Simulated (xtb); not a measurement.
xtb input:

```bash
xtb mol.xyz --gfn 1 --sp --chrg 0 --uhf 2
```
mol.xyz:
```
2

In    -0.00000000    -0.00000000    -0.03605115
H      0.00000000     0.00000000     1.76650620
```

Task: Predict the final energy of triplet InH (an excited state; the ground state is a singlet).

Result: -1.80316 Eh (GFN1-xTB). In this run the upper unpaired electron is spread over five nearly degenerate orbitals of mostly In d character (Mulliken d population 0.99), whereas in the real lowest triplet it occupies an In 5p π orbital.
